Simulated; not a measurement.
Calculated with an electronic-structure code (gas phase, PBE0-D4/def2-TZVP geometries, no zero-point term in ΔE). CCSD(T)/CBS adds triple-zeta CCSD(T) − MP2 to the extrapolated MP2 energy (def2 sets, frozen cores). This one scheme is used for every species. For Ge outer-core shells are correlated without core-valence functions, which leaves a few kJ/mol of doubt a bond. Scalar relativity is left out up to krypton. One conformer a species, not always the lowest.

`C=C[CH2][GeH]([F])[F]` + H₂O → `[OH][GeH]([F])[F]` + propene  (formal hydrolysis of a Ge–C bond)

`C=C[CH2][GeH]([F])[F]`:

```xyz
12

C     1.331    1.607    0.221
C     0.887    0.411    0.587
C     0.395   -0.636   -0.351
Ge   -1.539   -0.787   -0.253
F    -2.049   -2.128   -1.222
F    -1.956   -1.244    1.364
H     1.657    2.334    0.954
H     1.392    1.897   -0.824
H     0.842    0.163    1.644
H     0.788   -1.627   -0.104
H     0.657   -0.411   -1.387
H    -2.405    0.418   -0.628
```

H₂O:

Z-matrix (Å, degrees):
```
O
H 1 0.960
H 1 0.960 2 105.1
```

`[OH][GeH]([F])[F]`:

Z-matrix (Å, degrees):
```
Ge
F 1 1.720
F 1 1.720 2 103.5
O 1 1.742 2 109.3 3 -116.4
H 1 1.516 2 111.5 3 120.0
H 4 0.961 1 114.0 2 56.4
```

`C=CC`:

Cartesian coordinates in Å:
```
C 0.573 0.092 1.258
C -0.046 -0.487 0.239
C -0.395 0.185 -1.044
H 0.876 1.134 1.218
H 0.800 -0.452 2.167
H -0.331 -1.534 0.326
H 0.075 -0.322 -1.893
H -1.475 0.155 -1.222
H -0.076 1.229 -1.049
```

| species | HF/CBS(def2) energy (Eh) |
| --- | --- |
| `C=C[CH2][GeH]([F])[F]` | -2391.61145 |
| H₂O | -76.06721 |
| `[OH][GeH]([F])[F]` | -2350.57895 |
| `C=CC` | -117.12623 |

Problem. Work out ΔE.

Solution. ΔE = (-2350.57895) + (-117.12623) − (-2391.61145) − (-76.06721) = -0.02652 Eh = -69.6 kJ/mol. CCSD(T)/CBS gives -41.2 kJ/mol.

Largest T1 diagnostic among the species: 0.012.

From BLYP to BHLYP (50 % exact exchange), in def2-TZVPP and without D4, ΔE moves by −3.7 kJ/mol. Leaving LDA and LC-ωPBE aside and taking each functional with its dispersion term where it has one, the values, not all of them listed here, spread over 15.3 kJ/mol, from B97M-V to revPBE-D4. LDA lies +3.0 kJ/mol from PBE without D4. In def2-TZVPP, CCSD(T) changes the Hartree–Fock value by +20.4 kJ/mol (the triples alone add +1.9 kJ/mol) and MP2 changes it by +21.7 kJ/mol.

Wall-clock times of runs on species here (3 to 12 atoms): revPBE-D4/def2-TZVPP single point (4 runs), 0.2 to 2.2 s each on 2 to 3 threads, plus one NVIDIA H100 GPU for one of the runs; PBE-D4/def2-TZVPP single point (4 runs), 0.25 to 2.8 s each on 2 to 3 threads, plus one NVIDIA H100 GPU for one of the runs; CCSD(T)/def2-TZVPP single point (4 runs), 0.3 to 11 s each on 2 to 3 threads, plus one NVIDIA H100 GPU for 2 of the runs; PBE0-D4/def2-TZVP vibrational analysis (4 runs), 0.8 s to 2.4 min each on 2 to 3 threads, plus one NVIDIA H100 GPU for one of the runs. The processor was AMD EPYC 7R13 (where recorded). Some hosts and some GPUs were shared, and the program was a development build.
